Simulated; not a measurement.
The numbers below are computed, except where a source is named.
At5+, 80 electrons, occupied as [Hg]. Code: a radial shooting solver on a logarithmic mesh with Libxc functionals. Model: scalar-relativistic Kohn-Sham, PBE, spin-unpolarised, spherical densities, point nucleus.

X-ray form factor f0, the Fourier transform of the density (f0(0) = 80):

sin(theta)/lambda (1/angstrom),f0 (electrons)
0.05,79.376
0.1,77.588
0.15,74.869
0.2,71.523
0.25,67.857
0.3,64.120
0.4,57.057
0.5,50.964
0.6,45.868
0.8,37.932
1,31.842
1.25,25.777
1.5,21.195
2,15.840

Run time: the run behind this took 0.22 s on one thread (processor not recorded).
